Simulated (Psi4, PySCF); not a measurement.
Input for Psi4:
```
memory 2 GB

molecule {
0 1
Al    1.36847946    0.15965929    0.00308650
Al   -1.36847946   -0.15965929   -0.00308650
O    -0.14081808    1.20708910   -0.00529499
H    -0.25165723    2.15719961   -0.00946273
H     2.06409913    0.24681461    1.37200260
H     2.07156492    0.23568967   -1.36267493
O     0.14081808   -1.20708910    0.00529499
H     0.25165723   -2.15719961    0.00946273
H    -2.07156492   -0.23568967    1.36267493
H    -2.06409913   -0.24681461   -1.37200260
}

set {
  basis sto-3g
  scf_type pk
  puream true
  d_convergence 1e-8
  dft_radial_points 99
  dft_spherical_points 590
}

energy('wb97x')
print_variables()
```

Give the equivalent PySCF input.

This is not unique; one that fits is 
```python
from pyscf import gto, scf, dft

mol = gto.Mole()
mol.atom = '''
    Al    1.368479    0.159659    0.003086
    Al   -1.368479   -0.159659   -0.003086
    O    -0.140818    1.207089   -0.005295
    H    -0.251657    2.157200   -0.009463
    H     2.064099    0.246815    1.372003
    H     2.071565    0.235690   -1.362675
    O     0.140818   -1.207089    0.005295
    H     0.251657   -2.157200    0.009463
    H    -2.071565   -0.235690    1.362675
    H    -2.064099   -0.246815   -1.372003
'''
mol.basis = 'sto-3g'
mol.charge = 0
mol.spin = 0
mol.verbose = 4
mol.build()

mf = dft.RKS(mol)
mf.xc = 'wb97x'
mf.grids.atom_grid = (99, 590)
mf.grids.prune = None
mf.kernel()
```

Both were run: Psi4 gave -631.093160 Eh and PySCF -631.093139 Eh, 0.021 mEh apart.
